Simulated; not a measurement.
Es86+, configuration [Ne] 3s2 3p1 (the NIST ground configuration). Method: Dirac Kohn-Sham, LB94 model potential, spin-unpolarised, spherical densities, finite nucleus; open shells fill j = l - 1/2 first; Fermi nuclear charge, rms radius 5.85 fm (estimated from 0.836 A^(1/3) + 0.57 fm); computed with a radial shooting solver on a logarithmic mesh with Libxc functionals.

Radial electron density D(r) = 4 pi r^2 rho(r):

r (bohr)   D(r) (e/bohr)
0.0005648          16.67
0.0007009          22.06
0.0008699          28.95
0.00108            37.61
0.001329           47.88
0.00165            60.72
0.002048           75.76
0.002521           92.04
0.003129           110.0
0.003883           127.8
0.004819           143.3
0.005934           153.7
0.007364           157.8
0.00914            153.8
0.01134            143.5
0.01397            132.0
0.01733            125.6
0.02151            131.0
0.0267             147.0
0.03287            162.0
0.0408             160.7
0.05063            133.6
0.06234            93.39
0.07737            59.13
0.09603            43.17
0.1192             34.68
0.1467             22.43
0.1821             9.053
0.226              2.013
0.2805            0.2171
0.3454           0.01111
0.4286         0.0001781

D(r) has 2 maxima, at r = 0.00736, 0.0362 bohr, and minima at 0.0176 bohr, inside which lie 2.21 electrons.

The calculation behind this took 0.07 s on one thread (processor not recorded).
